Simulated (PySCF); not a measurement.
Values are calculated unless marked as measured or tabulated.
CH7FGeNSi

The system: CH7FGeNSi, a small molecule (built as: Ge site whose three back bonds go to NHSiH3, CH3, F); neutral, doublet. The structure, one conformer, was relaxed in the gas phase by PBE0-D3(BJ)/def2-SVP. No frequency run checks that it is a minimum.

SMILES: [CH3][Ge]([F])[NH][SiH3]

```xyz
12

Ge   -1.083    0.932   -0.242
N     0.015    0.354    1.119
Si    1.720    0.013    1.058
C    -1.063   -0.397   -1.692
F    -2.659    0.819    0.529
H    -0.401    0.497    2.039
H     2.578    1.111    1.608
H     2.070   -0.179   -0.382
H     2.042   -1.234    1.820
H    -1.484   -1.326   -1.280
H    -1.669   -0.052   -2.539
H    -0.028   -0.566   -2.021
```
(Å; atoms numbered from 1)

EPR values by unrestricted B3LYP, IGLO-III on C F N Si, def2-TZVP-core on Ge, pcH-1 on H (-core: s and p functions uncontracted, three tight s functions added).

(1) Predict g and the largest hyperfine couplings. Where does the spin sit?

(2) How do the isotropic couplings move with BHandHLYP?

Answers

(1) g = 1.9902, 2.0024, 2.0061. The spin sits on Ge1 (66 %, bonded to 1 C + 1 F + 1 N) by Mulliken populations.
| atom | isotope | isotropic (MHz) | dipolar, principal values (MHz) |
| --- | --- | --- | --- |
| F5 | 19F | 189.9 | -121.0, -113.4, 234.4 |
| Ge1 | 73Ge | -308.9 | -48.1, 23.4, 24.7 |
| C4 | 13C | 119.8 | -16.2, -15.4, 31.5 |
| H10 | 1H | 27.3 | -8.2, -0.2, 8.4 |
| N2 | 14N | 19.1 | -8.2, -8.1, 16.2 |
| H6 | 1H | -11.1 | -10.2, -2.7, 12.9 |

(2) F5 189.9 to 211.7 MHz, Ge1 -308.9 to -326.7 MHz, C4 119.8 to 121.4 MHz, H10 27.3 to 26.8 MHz.

Hyperfine couplings lack scalar relativity, which matters from Cu on.

Run times: of two timed runs behind this (inputs of 12 atoms), the shorter took 2.9 min of wall time and the longer 3 min, on one thread of Arm Neoverse V1. The hosts were shared with other jobs.
